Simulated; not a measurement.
Cost and result up the ladder for fac-Cr(maa)3 (C15H21CrO9) (46 atoms). The state is a quartet with charge 0. Geometry: PBE-D4/def2-SVP.

```xyz
46

Cr   -0.195   -0.097    0.262
O     0.442   -0.945    1.883
C     1.230   -1.961    1.981
C     1.493   -2.414    3.398
C     1.825   -2.637    0.908
C     1.616   -2.261   -0.445
O     2.269   -3.016   -1.354
C     2.072   -2.668   -2.726
O     0.898   -1.308   -0.873
H     1.909   -1.569    3.984
H     0.530   -2.688    3.878
H     2.185   -3.274    3.450
H     2.482   -3.496    1.095
H     2.659   -3.399   -3.311
H     2.428   -1.638   -2.934
H     1.000   -2.724   -3.005
O    -1.294    1.111    1.305
C    -0.946    2.238    1.828
C    -2.031    2.916    2.631
C     0.313    2.838    1.705
C     1.374    2.249    0.967
O     2.521    2.963    0.948
C     3.610    2.393    0.220
O     1.352    1.149    0.340
H    -2.926    3.062    1.992
H    -2.340    2.249    3.462
H    -1.710    3.890    3.044
H     0.513    3.801    2.190
H     4.448    3.106    0.321
H     3.351    2.255   -0.850
H     3.896    1.404    0.635
O    -1.659   -1.361    0.153
C    -2.621   -1.379   -0.706
C    -3.641   -2.469   -0.480
C    -2.770   -0.491   -1.780
C    -1.844    0.552   -2.046
O    -2.134    1.311   -3.124
C    -1.225    2.375   -3.413
O    -0.796    0.832   -1.390
H    -3.134   -3.455   -0.487
H    -4.086   -2.349    0.529
H    -4.446   -2.464   -1.238
H    -3.627   -0.587   -2.457
H    -1.631    2.886   -4.305
H    -0.207    1.988   -3.624
H    -1.154    3.085   -2.563
```

The program on 2 threads of AMD EPYC 7R13 on a shared host and a share (18 GiB) of an NVIDIA H100 80GB HBM3. Times are rough, and most runs start from the orbitals of an earlier one. r2SCAN0-D4/def2-TZVP serves as the yardstick here, not as an exact answer. Differences are given only for rows in sets of like size (and for xTB, whose basis is part of the method), since another set adds its own error. Binding counts from free atoms at the same level (Cr septet, O triplet, C triplet, H doublet; other spins of the atoms weren't run), without zero-point energy or a counterpoise term.

Correlated methods freeze 29 core orbitals; core or outer-core shells of Cr are correlated, in sets that lack core-valence functions. The rows differ in basis, and correlated rows in double-zeta sets carry the largest basis error. Single mean-field runs in def2-SVP, def2-TZVP are fitted with def2-universal-jkfit.

Correlated methods converge slowly with the basis, most of all in double-zeta sets.

```json
{"level": "PBE-D4/def2-TZVP", "functions": "915", "binding energy per atom (eV)": "4.81", "difference from r2SCAN0-D4/def2-TZVP (eV)": "0.26"}
{"level": "B97M-V/def2-TZVP", "functions": "915", "binding energy per atom (eV)": "4.63", "difference from r2SCAN0-D4/def2-TZVP (eV)": "0.08"}
{"level": "MP2/def2-SVP", "functions": "472", "binding energy per atom (eV)": "4.53", "difference from r2SCAN0-D4/def2-TZVP (eV)": "–"}
{"level": "r2SCAN-D4/def2-TZVP (with forces)", "functions": "915", "binding energy per atom (eV)": "4.67", "difference from r2SCAN0-D4/def2-TZVP (eV)": "0.12"}
{"level": "PBE-D4/def2-SVP", "functions": "472", "binding energy per atom (eV)": "4.89", "difference from r2SCAN0-D4/def2-TZVP (eV)": "–"}
{"level": "revPBE-D4/def2-TZVP (with forces)", "functions": "915", "binding energy per atom (eV)": "4.67", "difference from r2SCAN0-D4/def2-TZVP (eV)": "0.12"}
{"level": "HF/STO-3G", "functions": "159", "binding energy per atom (eV)": "3.82", "difference from r2SCAN0-D4/def2-TZVP (eV)": "–"}
{"level": "r2SCAN0-D4/def2-TZVP", "functions": "915", "binding energy per atom (eV)": "4.55", "difference from r2SCAN0-D4/def2-TZVP (eV)": "0.00"}
{"level": "PBE0-D4/def2-SVP", "functions": "472", "binding energy per atom (eV)": "4.74", "difference from r2SCAN0-D4/def2-TZVP (eV)": "–"}
{"level": "PBE0-D4/def2-TZVP", "functions": "915", "binding energy per atom (eV)": "4.66", "difference from r2SCAN0-D4/def2-TZVP (eV)": "0.11"}
```

Question: Estimate how long each takes.

Answer: PBE-D4/def2-TZVP 12 s; HF/STO-3G 12 s; PBE0-D4/def2-TZVP 20 s; MP2/def2-SVP 21 s; PBE-D4/def2-SVP 22 s; revPBE-D4/def2-TZVP (with forces) 24 s; r2SCAN0-D4/def2-TZVP 25 s; r2SCAN-D4/def2-TZVP (with forces) 26 s; PBE0-D4/def2-SVP 27 s; B97M-V/def2-TZVP 28 s. On shared hardware such times vary by a factor of up to 3.
